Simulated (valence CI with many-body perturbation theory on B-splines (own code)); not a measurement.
Rf LVI: M1 decay

Level of theory: configuration interaction combined with many-body perturbation theory (CI+MBPT): three valence electrons over a frozen Dirac-Fock core [Kr] 4d10, a basis of 8 s, 8 p, 9 d, 9 f, 6 g, 3 h, 2 i functions for each j, with the one-electron correlation potential Σ1, the two-electron term Σ2, the three-electron term Σ3, Breit, model QED; selected CI, second order for the rest (own B-spline code, finite nucleus).

The last digits are not significant, and no measured levels were compared; by estimate large intervals hold to a few tenths of a per cent, small ones and those within an open d or f shell to about a per cent. Core correlation moves these levels by up to 9400 cm⁻¹, and in measured spectra 5 to 20 % of such shifts remained as error; rates that hang on mixing are uncertain with them. Only levels of the ground parity were solved; by the run's estimate the other parity begins above the list, which can be wrong where configurations are misplaced. The start configuration was taken from a lighter ion of the sequence.

Lines 51 to 100 of 120 in falling wavelength, among levels below 960110 cm⁻¹, chosen from the decays that carry over 1 % of a level's rate. Wavelengths and rates use the calculated energies. S is in atomic units (e²a₀⁴ for E2 and M2, e²a₀⁶ for E3), for M1 in squared Bohr magnetons. Weak lines are less certain than strong ones. Lines between different terms over intervals too small for the method are left out, as are lines whose strength nearly cancels. The highest levels of a list are the least certain.

Levels are named by their leading jj configuration (3d3/2^4 stands for four electrons in 3d with j = 3/2), which in mixed levels can hold well under half, so a name can repeat and another be missing. Letters in brackets count levels of one name in rising energy.

```csv
λ vac (Å),Upper,Lower,Type,A (s⁻¹),S (a.u.)
439.3,(4f5/2 4f7/2^2) J=11/2 [b],(4f5/2^2 4f7/2) J=11/2 [b],M1,1.29e+05,4.86e+00
437.2,(4f5/2 4f7/2^2) J=1/2,(4f5/2^2 4f7/2) J=3/2 [b],M1,1.94e+05,1.20e+00
435.3,(4f5/2 4f7/2^2) J=1/2,(4f5/2^2 4f7/2) J=1/2,M1,2.47e+04,1.51e-01
431.7,(4f5/2 4f7/2^2) J=5/2 [a],(4f5/2^2 4f7/2) J=7/2 [b],M1,3.48e+04,6.24e-01
429.4,(4f5/2 4f7/2^2) J=13/2 [b],(4f5/2^2 4f7/2) J=11/2 [b],M1,5.67e+04,2.33e+00
428.5,(4f5/2 4f7/2^2) J=9/2 [b],(4f5/2^2 4f7/2) J=7/2 [b],M1,2.52e+05,7.34e+00
428.2,(4f5/2 4f7/2^2) J=7/2 [a],(4f5/2^2 4f7/2) J=7/2 [a],M1,8.54e+04,1.99e+00
426.8,(4f5/2 4f7/2^2) J=15/2,(4f5/2^2 4f7/2) J=13/2,M1,1.21e+05,5.60e+00
423.6,(4f5/2 4f7/2^2) J=11/2 [a],(4f5/2^2 4f7/2) J=13/2,M1,1.70e+04,5.75e-01
422.0,(4f5/2 4f7/2^2) J=7/2 [a],(4f5/2^2 4f7/2) J=5/2 [a],M1,2.38e+05,5.30e+00
409.6,(4f5/2 4f7/2^2) J=3/2 [a],(4f5/2^2 4f7/2) J=3/2 [a],M1,3.09e+05,3.14e+00
405.1,(4f5/2 4f7/2^2) J=3/2 [a],(4f5/2^2 4f7/2) J=5/2 [a],M1,4.56e+04,4.49e-01
400.5,(4f7/2^3) J=9/2,(4f5/2 4f7/2^2) J=7/2 [a],M1,2.07e+05,4.93e+00
400.5,(4f5/2 4f7/2^2) J=3/2 [b],(4f5/2^2 4f7/2) J=3/2 [b],M1,9.95e+04,9.47e-01
399.2,(4f5/2 4f7/2^2) J=13/2 [a],(4f5/2^2 4f7/2) J=11/2 [a],M1,4.53e+05,1.50e+01
398.9,(4f5/2 4f7/2^2) J=3/2 [b],(4f5/2^2 4f7/2) J=1/2,M1,2.04e+05,1.92e+00
398.7,(4f5/2 4f7/2^2) J=3/2 [b],(4f5/2^2 4f7/2) J=5/2 [b],M1,5.83e+04,5.48e-01
397.6,(4f5/2 4f7/2^2) J=9/2 [a],(4f5/2^2 4f7/2) J=9/2 [a],M1,2.74e+05,6.39e+00
395.7,(4f5/2 4f7/2^2) J=7/2 [b],(4f5/2^2 4f7/2) J=9/2 [b],M1,2.73e+03,5.01e-02
386.7,(4f5/2^2 4f7/2) J=9/2 [a],(4f5/2^3) J=9/2,M1,1.88e+05,4.04e+00
382.1,(4f5/2 4f7/2^2) J=13/2 [b],(4f5/2^2 4f7/2) J=15/2,M1,1.95e+04,5.64e-01
380.9,(4f5/2 4f7/2^2) J=5/2 [b],(4f5/2^2 4f7/2) J=3/2 [b],M1,9.74e+04,1.20e+00
380.7,(4f5/2 4f7/2^2) J=11/2 [a],(4f5/2^2 4f7/2) J=9/2 [a],M1,1.52e+05,3.73e+00
379.8,(4f7/2^3) J=9/2,(4f5/2 4f7/2^2) J=9/2 [a],M1,2.10e+05,4.27e+00
379.3,(4f5/2 4f7/2^2) J=5/2 [b],(4f5/2^2 4f7/2) J=5/2 [b],M1,2.10e+05,2.55e+00
377.2,(4f5/2 4f7/2^2) J=7/2 [a],(4f5/2^2 4f7/2) J=9/2 [a],M1,6.59e+03,1.05e-01
376.9,(4f5/2 4f7/2^2) J=5/2 [a],(4f5/2^2 4f7/2) J=7/2 [a],M1,7.09e+04,8.45e-01
375.9,(4f5/2 4f7/2^2) J=5/2 [a],(4f5/2^2 4f7/2) J=3/2 [a],M1,8.05e+04,9.52e-01
374.4,(4f5/2 4f7/2^2) J=9/2 [b],(4f5/2^2 4f7/2) J=7/2 [a],M1,2.68e+04,5.22e-01
373.3,(4f7/2^3) J=15/2,(4f5/2 4f7/2^2) J=13/2 [a],M1,3.59e+05,1.11e+01
372.1,(4f5/2 4f7/2^2) J=5/2 [a],(4f5/2^2 4f7/2) J=5/2 [a],M1,2.93e+04,3.36e-01
370.2,(4f5/2 4f7/2^2) J=17/2,(4f5/2^2 4f7/2) J=15/2,M1,1.23e+05,4.17e+00
367.6,(4f5/2^2 4f7/2) J=5/2 [b],(4f5/2^3) J=3/2,M1,8.11e+04,8.96e-01
367.5,(4f5/2^2 4f7/2) J=1/2,(4f5/2^3) J=3/2,M1,1.44e+05,5.31e-01
366.1,(4f5/2^2 4f7/2) J=3/2 [b],(4f5/2^3) J=3/2,M1,2.50e+03,1.82e-02
365.7,(4f5/2 4f7/2^2) J=5/2 [c],(4f5/2^2 4f7/2) J=7/2 [c],M1,1.71e+05,1.86e+00
361.5,(4f5/2 4f7/2^2) J=9/2 [c],(4f5/2^2 4f7/2) J=9/2 [b],M1,5.37e+04,9.42e-01
352.7,(4f5/2 4f7/2^2) J=7/2 [b],(4f5/2^2 4f7/2) J=5/2 [b],M1,1.93e+05,2.51e+00
352.2,(4f5/2 4f7/2^2) J=5/2 [b],(4f5/2^2 4f7/2) J=7/2 [b],M1,9.04e+04,8.78e-01
351.5,(4f5/2 4f7/2^2) J=1/2,(4f5/2^2 4f7/2) J=3/2 [a],M1,1.72e+04,5.54e-02
346.8,(4f5/2 4f7/2^2) J=9/2 [a],(4f5/2^2 4f7/2) J=11/2 [a],M1,4.42e+04,6.84e-01
345.2,(4f5/2 4f7/2^2) J=11/2 [b],(4f5/2^2 4f7/2) J=13/2,M1,1.97e+04,3.61e-01
344.6,(4f5/2^2 4f7/2) J=7/2 [a],(4f5/2^3) J=9/2,M1,4.56e+04,5.54e-01
339.0,(4f5/2 4f7/2^2) J=13/2 [b],(4f5/2^2 4f7/2) J=13/2,M1,5.68e+04,1.15e+00
333.9,(4f5/2 4f7/2^2) J=11/2 [a],(4f5/2^2 4f7/2) J=11/2 [a],M1,5.41e+04,8.95e-01
331.5,(4f5/2 4f7/2^2) J=7/2 [c],(4f5/2^2 4f7/2) J=9/2 [b],M1,1.17e+05,1.27e+00
329.2,(4f5/2 4f7/2^2) J=7/2 [b],(4f5/2^2 4f7/2) J=7/2 [b],M1,2.18e+04,2.31e-01
328.7,(4f5/2 4f7/2^2) J=9/2 [c],(4f5/2^2 4f7/2) J=11/2 [b],M1,7.32e+04,9.64e-01
324.4,(4f5/2 4f7/2^2) J=3/2 [b],(4f5/2^2 4f7/2) J=5/2 [a],M1,7.07e+04,3.58e-01
316.1,(4f5/2 4f7/2^2) J=11/2 [b],(4f5/2^2 4f7/2) J=9/2 [a],M1,9.16e+03,1.29e-01
```

The run behind this needed 2.2 min of wall time on one thread of Intel Xeon Platinum 8259CL (Skylake/Cascade Lake). The host was shared with other jobs.
